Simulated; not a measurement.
The cadmium ion Cd16+, 32 electrons, occupied as [Ar] 3d10 4s2 4p1 4f1 (not the ground configuration). Calculated with a radial shooting solver on a logarithmic mesh with Libxc functionals: scalar-relativistic Kohn-Sham, TASK exchange with Perdew-Wang LDA correlation, spin-polarised, spherical densities, finite nucleus; open shells are filled with parallel spins first (spin-orbit coupling, left out, can overturn this in heavy ions); meta-GGA in the generalised Kohn-Sham scheme; Fermi nuclear charge, rms radius 4.6087 fm.

Unscreened Slater integrals over Kohn-Sham orbitals (hartree). They are taken over the spin-up orbitals.

\begin{tabular}{lr}
integral & value \\ \hline
F0(4f,4f) & 1.0227 \\
F2(4f,4f) & 0.54689 \\
F4(4f,4f) & 0.35859 \\
F6(4f,4f) & 0.26301 \\
F0(4f,4p) & 1.0566 \\
F2(4f,4p) & 0.55478 \\
G2(4f,4p) & 0.49166 \\
G4(4f,4p) & 0.34904 \\
F0(4f,4s) & 1.0748 \\
G3(4f,4s) & 0.41664 \\
F0(4f,3d) & 1.2872 \\
F2(4f,3d) & 0.33854 \\
F4(4f,3d) & 0.16447 \\
G1(4f,3d) & 0.25729 \\
G3(4f,3d) & 0.15061 \\
G5(4f,3d) & 0.10398 \\
F0(4p,4p) & 1.1046 \\
F2(4p,4p) & 0.58478 \\
F0(4p,4s) & 1.1237 \\
G1(4p,4s) & 0.76878 \\
F0(4p,3d) & 1.4063 \\
F2(4p,3d) & 0.38011 \\
G1(4p,3d) & 0.12645 \\
G3(4p,3d) & 0.12507 \\
F0(4s,4s) & 1.1444 \\
F0(4s,3d) & 1.4423 \\
G2(4s,3d) & 0.13150 \\
F0(3d,3d) & 2.7655 \\
F2(3d,3d) & 1.3848 \\
F4(3d,3d) & 0.88509 \\
\end{tabular}

Derived for the open shells (J is the average intra-shell exchange parameter used in DFT+U). 4p: J = F2/5 = 0.1170 hartree. 4f: F4/F2 = 0.656, F6/F2 = 0.481, J = (286 F2 + 195 F4 + 250 F6)/6435 = 0.04539 hartree.

The run behind this needed 0.19 s of wall time on one thread (processor not recorded).
